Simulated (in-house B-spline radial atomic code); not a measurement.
A radial electron density 4πr²n(r) was computed for an atom or ion in its tabulated ground configuration with a B-spline radial code for spherical atoms; method: Dirac-Hartree-Fock, average of configuration. Columns: r (bohr), 4πr²n(r) (electrons per bohr), bar.

```
0.000332    3.376 #
0.000399    4.473 #
 0.00048     5.91 ##
0.000577    7.764 ##
0.000694    10.16 ###
0.000834    13.21 ####
   0.001    17.03 #####
 0.00121    22.09 ######
 0.00145    28.06 #######
 0.00174    35.39 #########
 0.00209    44.23 ############
 0.00252    54.83 ###############
 0.00302    66.51 ##################
 0.00364    79.71 #####################
 0.00437    93.18 #########################
 0.00525    106.3 ############################
 0.00632      118 ###############################
 0.00759    126.4 ##################################
 0.00913    130.6 ###################################
   0.011      130 ###################################
  0.0132    125.2 #################################
  0.0159    118.9 ################################
  0.0191    115.1 ###############################
  0.0229    117.8 ###############################
  0.0275    129.1 ##################################
  0.0331    146.3 #######################################
  0.0398    161.3 ###########################################
  0.0478    165.1 ############################################
  0.0575    154.7 #########################################
  0.0691    138.5 #####################################
  0.0831      132 ###################################
  0.0999    142.2 ######################################
    0.12    155.8 ##########################################
   0.144    150.4 ########################################
   0.174    120.4 ################################
   0.209    92.43 #########################
   0.251    88.55 ########################
   0.301    98.61 ##########################
   0.362     94.4 #########################
   0.436    66.66 ##################
   0.524    33.48 #########
    0.63    11.56 ###
   0.757    2.662 #
    0.91   0.3841 
    1.09  0.03419 
    1.31  0.00155
```

Problem. Which atom or ion is it?
A. Fr31+
B. Th32+
C. At31+
D. Rn31+

Solution. A. The area under the curve, ∫4πr²n dr = ∫r·4πr²n d(ln r) on this logarithmic grid, is 56 electrons, which only this option has. The configuration is [Kr] 4d10 4f10.

Run time: a run of the calculation behind this took 1 s (wall time) on one thread (processor not recorded).
